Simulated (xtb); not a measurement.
Species: H3Ga, SMILES `[GaH3]` (charge 0, multiplicity 1).

Question: Give a relaxed geometry from GFN2-xTB in xtb 6.7.1.

Answer: The relaxation ends in a trigonal planar structure (the atoms follow the SMILES, hydrogens last).
Cartesian coordinates (Å) in one orientation:
```xyz
4

Ga     0.000     0.000     0.000
H      1.529    -0.339    -0.016
H     -0.471     1.494     0.007
H     -1.058    -1.156     0.009
```
